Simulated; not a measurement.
Reactions of CH₄BFN₂ (`BNC(=N)F`).

Calculated with an electronic-structure code (gas phase, PBE0-D4/def2-TZVP geometries, no zero-point term in ΔE). CCSD(T)/CBS is the MP2 limit (def2-TZVPP, def2-QZVPP) plus CCSD(T) − MP2 in def2-TZVPP, frozen cores. This one scheme is used for every species. For Ge outer-core shells are correlated without core-valence functions, which leaves a few kJ/mol of doubt a bond. Scalar relativity is left out up to krypton. Each species was taken in one conformer, which may not be the lowest.

| reaction | CCSD(T)/CBS(def2) (kJ/mol) |
| --- | --- |
| `BNC(=N)F` + `BO[SiH3]` → `BO[SiH2]B` + `N=C(N)F` | ? |
| `BNC(=N)F` + `[CH3][GeH]([NH2])[F]` → `B[NH][GeH]([CH3])[F]` + `N=C(N)F` | -15 |
| `BNC(=N)F` + `N[SiH3]` → `BN[SiH3]` + `N=C(N)F` | -16 |
| `BNC(=N)F` + `[SiH3]S` → `BS[SiH3]` + `N=C(N)F` | 31 |
| `BNC(=N)F` + CH₃SH → `BSC` + `N=C(N)F` | 17 |
| `BNC(=N)F` + `CCO[SiH3]` → `B[SiH2]OCC` + `N=C(N)F` | 152 |
| `BNC(=N)F` + `C=N` → `C=NC(=N)F` + `BN` | ? |

**Question.** Fill in the missing values. (Best estimate.)

**Answer.** The program gave: `BNC(=N)F` + `BO[SiH3]` → `BO[SiH2]B` + `N=C(N)F`: +149.7 kJ/mol; `BNC(=N)F` + `C=N` → `C=NC(=N)F` + `BN`: -4.2 kJ/mol.

Largest T1 diagnostic: 0.014, for `C=NC(=N)F`.

Wall-clock times of runs on species here (5 to 14 atoms): PBE0-D4/def2-TZVPP single point (17 runs), 0.35 to 4.1 s each; PBE0-D4/def2-TZVP vibrational analysis (17 runs), 7.5 s to 4.8 min each. They ran on 2 to 4 threads of various AMD EPYC, Arm Neoverse and Intel Xeon processors (where recorded). Some hosts were shared, so the times are rough. The program was a development build.
